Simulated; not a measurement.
Values are calculated unless marked as measured or tabulated.
Numerical settings for neutral moscovium, [Rn] 5f14 6d10 7s2 7p3. Level of theory: scalar-relativistic Kohn-Sham, r2SCAN, spin-polarised, spherical densities, finite nucleus; open shells are filled with parallel spins first (spin-orbit coupling, left out, can overturn this in heavy ions); meta-GGA in the generalised Kohn-Sham scheme; Fermi nuclear charge, rms radius 6.1 fm (estimated from 0.836 A^(1/3) + 0.57 fm) (a radial shooting solver on a logarithmic mesh with Libxc functionals). The defaults (mesh step 0.008 in ln r, mesh end at 40 bohr or more with all orbitals vanishing there, Anderson mixing 0.5 over 9 steps, residual threshold near 1e-9 with the energy settled to 1e-9 hartree or 1e-11 of itself, here a cap of 50 iterations) give E = -50433.270 hartree and 7p at -5.137 eV in 11 iterations. Times are rough (one thread of a shared host). Changes against that run (0 stands for a change within the tolerance of the run):

setting                    iterations  converged  E (mhartree)  e(7p) (meV)  CPU (s)
mesh step in ln r 0.003            11        yes             0     +0.00469      1.1
mesh step in ln r 0.2               2         no      diverged            -     0.01
mesh step in ln r 0.02             11        yes        -0.144            0     0.19
mesh end (bohr) 20                 11        yes             0            0     0.42
mesh end (bohr) 8                  11        yes         +5.09         +208     0.43
residual threshold 1e-05           11        yes             0            0     0.44
residual threshold 1e-13           50         no             0      -0.0257     0.93
mixing 0.05                        16        yes             0      -0.0192     0.63
linear mixing, mixing 0.8          50         no      +0.00243      +0.0224      1.7
linear mixing, mixing 1            50         no     +1.34e+06    +5.15e+03      4.6
mixing history 2                   15        yes      +0.00422      -0.0306     0.55
iteration cap 3                     3         no          -146         -307     0.16

Settings that end as converged yet miss the energy by more than 1 mhartree: mesh end (bohr) 8 (+0.00509 hartree). A mesh that ends early acts as a hard wall.

Hardware for the timed runs behind this: one thread of Arm Neoverse N1. The machines were shared with other jobs.
